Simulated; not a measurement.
Reactions of C2H5BClN (`C=NBCCl`).

Computed with an electronic-structure code on PBE0-D4/def2-TZVP structures; ΔE is electronic, products minus reactants. CCSD(T)/CBS adds triple-zeta CCSD(T) − MP2 to the extrapolated MP2 energy (def2 sets, frozen cores). Functionals use def2-TZVPP. For Br, Ge, Se outer-core shells are correlated without core-valence functions, which leaves a few kJ/mol of doubt a bond. Scalar relativity is left out up to krypton. One conformer a species, not always the lowest. Close contacts that the SMILES don't draw, and that count in the energies: Cl···B 2.18 Å in `[AlH2][BH]CCl`; Cl···B 2.14 Å in `S[SiH2]BCCl`.

```json
{"reaction": "`C=NBCCl` + `[NH2][GeH2][OH]` → `BN=C` + `[NH2][GeH]([OH])[CH2]Cl`", "CCSD(T)/CBS(def2) (eV)": "0.04"}
{"reaction": "`C=NBCCl` + `C#[C][GeH2][F]` → `C#CBN=C` + `[F][GeH2][CH2]Cl`", "CCSD(T)/CBS(def2) (eV)": "-0.02"}
{"reaction": "`C=NBCCl` + `[AlH2][GeH3]` → `[AlH2][BH]CCl` + `C=[N][GeH3]`", "CCSD(T)/CBS(def2) (eV)": "?"}
{"reaction": "`C=NBCCl` + `[SiH3]Br` → `BCCl` + `C=N[SiH2]Br`", "CCSD(T)/CBS(def2) (eV)": "?"}
{"reaction": "`C=NBCCl` + `FC[SiH2]S` → `S[SiH2]BCCl` + `C=NCF`", "CCSD(T)/CBS(def2) (eV)": "1.26"}
{"reaction": "`C=NBCCl` + `B[SeH]` → `C=NB[SeH]` + `BCCl`", "CCSD(T)/CBS(def2) (eV)": "0.42"}
```

(1) Fill in the missing values. (Best estimate.)

Largest T1 diagnostic: 0.016, for `BN=C`.

## Answers

(1) The calculation gave: `C=NBCCl` + `[AlH2][GeH3]` → `[AlH2][BH]CCl` + `C=[N][GeH3]`: +1.79 eV; `C=NBCCl` + `[SiH3]Br` → `BCCl` + `C=N[SiH2]Br`: +0.83 eV.

Wall times of runs on species here (5 to 11 atoms): PBE0-D4/def2-TZVPP single point (18 runs), 0.9 to 7 s each; PBE0-D4/def2-TZVP vibrational analysis (14 runs), 20 s to 3.9 min each. They ran on 2 to 4 threads of various AMD EPYC, Arm Neoverse and Intel Xeon processors (where recorded). Some hosts were shared with other jobs. The program was a development build.
